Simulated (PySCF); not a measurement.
All values below come from TPSSh-D3(BJ)/def2-TZVP // B3LYP-D3(BJ)/def2-SVP run with PySCF. Gas-phase values, no solvent. 

Reference species (SMILES): `c1c2c(c(C)ccc2)ncc1` (neutral, multiplicity 1).

- LUMO: -1.91 eV
- S1 oscillator strength: 0.001
- HOMO: -6.01 eV

Changed species: `Cc1cnc2ccccc2c1`.

Q: What does the change do to the LUMO, S1 oscillator strength and HOMO?

A: the LUMO rises by 0.06 eV, to -1.85 eV; the S1 oscillator strength hardly moves; the HOMO drops by 0.10 eV, to -6.11 eV.
